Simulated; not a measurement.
Here is a job for the program: CF4 with one C–F bond stretched to three times its length. The run ends on a singlet without spin polarisation.
Input:
```yaml
crystal:
  periodic: [false, false, false]
  atoms:
    - {symbol: C, position_ang: [0.00000000, 0.00000000, -0.00000000]}
    - {symbol: F, position_ang: [0.76156680, 0.76669051, 0.74768414]}
    - {symbol: F, position_ang: [-2.24820609, -2.27074323, 2.30884464]}
    - {symbol: F, position_ang: [-0.76791520, 0.75064431, -0.75740957]}
    - {symbol: F, position_ang: [0.75575043, -0.76042041, -0.75988945]}
basis:
  gaussian:
    orbitals: STO-3G
hamiltonian:
  xc: pbe
```

Question: What does this run give for the number of basis functions, total energy?

Answer: 
```yaml
number_of_basis_functions: 25
total_energy: -430.540822 Ha
```
